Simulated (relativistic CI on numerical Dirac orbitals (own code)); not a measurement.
**Electric-dipole lines of Es70+**

Calculated at this level of theory: Dirac-Coulomb-Breit CI, separate exchange-only KLI orbitals for each configuration, model QED, unscaled Slater integrals (own radial code, finite nucleus).

Configurations in the expansion (outside the closed core [Ar]): 3d10 4s, 3d10 4p, 3d10 4d, 3d10 4f, 3d10 5s, 3d10 5p, 3d10 5d, 3d10 5f, 3d10 5g, 3d9 4s2, 3d10 6s, 3d10 6p, 3d10 6d, 3d9 4s 4p, 3d10 6f, 3d10 7s, 3d9 4s 4d, 3d9 4s 4f, 3d10 8s, 3d9 4s 5s, 3d9 4s 5p, 3d9 4s 5d, 3d9 4s 5f. Double excitations out of closed p, d and f shells are left out; levels of such configurations are missing from the list, as are those of other unlisted configurations, and high levels can miss mixing partners.

| λ vac (Å) | Lower | Upper | A (s⁻¹) | log gf | S velocity/length |
| --- | --- | --- | --- | --- | --- |
| 2.6627 | 3d10 4s 2S_1/2 [1] | 3d9 4s 4f 2P°_3/2 [121] | 1.13e+15 | 0.68 | 0.94 |
| 2.6652 | 3d10 4s 2S_1/2 [1] | 3d9 4s 4f 2P°_1/2 [118] | 1.44e+15 | 0.49 | 0.94 |
| 2.6683 | 3d10 4s 2S_1/2 [1] | 3d9 4s 4f 2P°_3/2 [115] | 3.08e+14 | 0.12 | 0.94 |
| 2.8038 | 3d10 4s 2S_1/2 [1] | 3d9 4s 4f 2P°_1/2 [106] | 1.04e+15 | 0.39 | 0.94 |
| 2.8043 | 3d10 4s 2S_1/2 [1] | 3d9 4s 4f 2P°_3/2 [105] | 1.06e+15 | 0.70 | 0.94 |
| 4.3710 | 3d10 4d 2D_3/2 [4] | 3d10 6f 2F°_5/2 [32] | 3.86e+13 | -0.18 | 0.96 |
| 4.5076 | 3d10 4d 2D_5/2 [5] | 3d10 6f 2F°_7/2 [33] | 4.02e+13 | -0.01 | 0.97 |
| 5.9431 | 3d10 4p 2P°_3/2 [3] | 3d10 5d 2D_5/2 [12] | 3.32e+13 | 0.02 | 1.00 |
| 6.3285 | 3d10 4d 2D_3/2 [4] | 3d10 5f 2F°_5/2 [13] | 6.20e+13 | 0.35 | 0.99 |
| 6.5954 | 3d10 4d 2D_5/2 [5] | 3d10 5f 2F°_7/2 [14] | 6.74e+13 | 0.55 | 0.99 |
| 7.3136 | 3d10 4f 2F°_5/2 [6] | 3d10 5g 2G_7/2 [15] | 1.16e+14 | 0.87 | 1.00 |
| 7.4103 | 3d10 4f 2F°_7/2 [7] | 3d10 5g 2G_9/2 [16] | 1.18e+14 | 0.99 | 0.99 |
| 7.5711 | 3d9 4s 4p 4F°_9/2 [34] | 3d9 4s 5s 4D_7/2 [124] | 2.88e+13 | 0.30 | 0.96 |
| 7.6951 | 3d10 4p 2P°_3/2 [3] | 3d10 5s 2S_1/2 [8] | 4.33e+13 | -0.11 | 0.99 |
| 11.379 | 3d10 5p 2P°_3/2 [10] | 3d10 6d 2D_5/2 [31] | 8.60e+12 | 0.00 | 0.99 |
| 11.981 | 3d10 5d 2D_3/2 [11] | 3d10 6f 2F°_5/2 [32] | 1.46e+13 | 0.28 | 0.99 |
| 12.431 | 3d10 5d 2D_5/2 [12] | 3d10 6f 2F°_7/2 [33] | 1.65e+13 | 0.48 | 1.00 |
| 15.032 | 3d10 5p 2P°_3/2 [10] | 3d10 6s 2S_1/2 [23] | 1.60e+13 | 0.03 | 1.00 |
| 16.889 | 3d9 4s 4p 4D°_5/2 [18] | 3d9 4s 4d 4D_5/2 [44] | 5.79e+12 | 0.17 | 0.98 |
| 16.941 | 3d9 4s 4p 4D°_5/2 [18] | 3d9 4s 4d 2G_7/2 [43] | 4.80e+12 | 0.22 | 0.98 |
| 17.011 | 3d9 4s 4p 4F°_3/2 [25] | 3d9 4s 4d 4G_5/2 [69] | 6.83e+12 | 0.25 | 0.98 |
| 17.035 | 3d9 4s 4p 2F°_5/2 [20] | 3d9 4s 4d 4F_7/2 [48] | 4.74e+12 | 0.22 | 1.00 |
| 17.134 | 3d9 4s 4p 2F°_5/2 [26] | 3d9 4s 4d 2G_7/2 [72] | 8.32e+12 | 0.47 | 1.00 |
| 17.152 | 3d9 4s 4p 2F°_7/2 [19] | 3d9 4s 4d 2G_9/2 [46] | 8.31e+12 | 0.56 | 1.00 |
| 17.218 | 3d10 4p 2P°_1/2 [2] | 3d10 4d 2D_3/2 [4] | 8.38e+12 | 0.17 | 1.01 |
| 18.673 | 3d9 4s2 2D_5/2 [17] | 3d9 4s 4p 2D°_5/2 [41] | 9.59e+12 | 0.48 | 0.94 |
| 18.693 | 3d9 4s2 2D_3/2 [22] | 3d9 4s 4p 2D°_3/2 [57] | 9.69e+12 | 0.31 | 0.94 |
| 18.769 | 3d9 4s2 2D_5/2 [17] | 3d9 4s 4p 2P°_3/2 [40] | 9.58e+12 | 0.31 | 0.93 |
| 18.785 | 3d9 4s2 2D_3/2 [22] | 3d9 4s 4p 2F°_5/2 [56] | 9.48e+12 | 0.48 | 0.94 |
| 18.809 | 3d9 4s2 2D_5/2 [17] | 3d9 4s 4p 2F°_7/2 [39] | 9.52e+12 | 0.61 | 0.94 |
| 19.052 | 3d10 4s 2S_1/2 [1] | 3d10 4p 2P°_3/2 [3] | 6.46e+12 | 0.15 | 0.88 |
| 35.912 | 3d10 5p 2P°_1/2 [9] | 3d10 5d 2D_3/2 [11] | 2.62e+12 | 0.31 | 1.01 |
| 36.333 | 3d10 4d 2D_3/2 [4] | 3d10 4f 2F°_5/2 [6] | 8.17e+11 | -0.01 | 1.04 |
| 36.529 | 3d9 4s 4p 4F°_9/2 [34] | 3d9 4s 4d 4G_11/2 [58] | 1.15e+12 | 0.44 | 0.97 |
| 37.230 | 3d10 4p 2P°_3/2 [3] | 3d10 4d 2D_5/2 [5] | 1.10e+12 | 0.14 | 1.02 |
| 39.623 | 3d10 5s 2S_1/2 [8] | 3d10 5p 2P°_3/2 [10] | 1.97e+12 | 0.27 | 1.01 |
| 45.065 | 3d10 4d 2D_5/2 [5] | 3d10 4f 2F°_7/2 [7] | 4.62e+11 | 0.05 | 1.05 |
| 64.608 | 3d10 6p 2P°_1/2 [24] | 3d10 6d 2D_3/2 [30] | 1.00e+12 | 0.40 | 1.01 |
| 71.297 | 3d10 6s 2S_1/2 [23] | 3d10 6p 2P°_3/2 [29] | 7.43e+11 | 0.36 | 1.00 |
| 76.510 | 3d10 5p 2P°_3/2 [10] | 3d10 5d 2D_5/2 [12] | 3.60e+11 | 0.28 | 1.01 |
| 78.733 | 3d10 5d 2D_3/2 [11] | 3d10 5f 2F°_5/2 [13] | 2.85e+11 | 0.20 | 1.00 |
| 97.843 | 3d10 5d 2D_5/2 [12] | 3d10 5f 2F°_7/2 [14] | 1.60e+11 | 0.27 | 1.00 |
| 136.42 | 3d10 6p 2P°_3/2 [29] | 3d10 6d 2D_5/2 [31] | 1.43e+11 | 0.38 | 1.01 |
| 142.71 | 3d10 6d 2D_3/2 [30] | 3d10 6f 2F°_5/2 [32] | 1.16e+11 | 0.33 | 1.01 |
| 177.47 | 3d10 6d 2D_5/2 [31] | 3d10 6f 2F°_7/2 [33] | 6.53e+10 | 0.39 | 1.00 |

Terms are leading LS components. Brackets give the number of a level in order of energy, since labels repeat. The list gives strong lines, with weight on those to low levels, among the lowest 135 of 227 levels, so that lines to higher ones, which can be the strongest, are missing. Levels whose partners in the same complex of configurations lie outside the list can be far off, and so can their lines. Rates are taken at the computed energies, electric ones in the length gauge. A velocity-to-length ratio far from 1 marks an uncertain rate.

At this charge energies of transitions that change n are usually good to better than 1 %, and those within a shell (Δn = 0) to a few per cent.

LS names give the leading component of a level, which can be under half, so a name can repeat, a term be missing and a line seem to break the LS rules.

Cost: the run behind this took 1.9 s on one thread of Intel Xeon Platinum 8223CL (Skylake/Cascade Lake). The host was shared, so the time is rough.
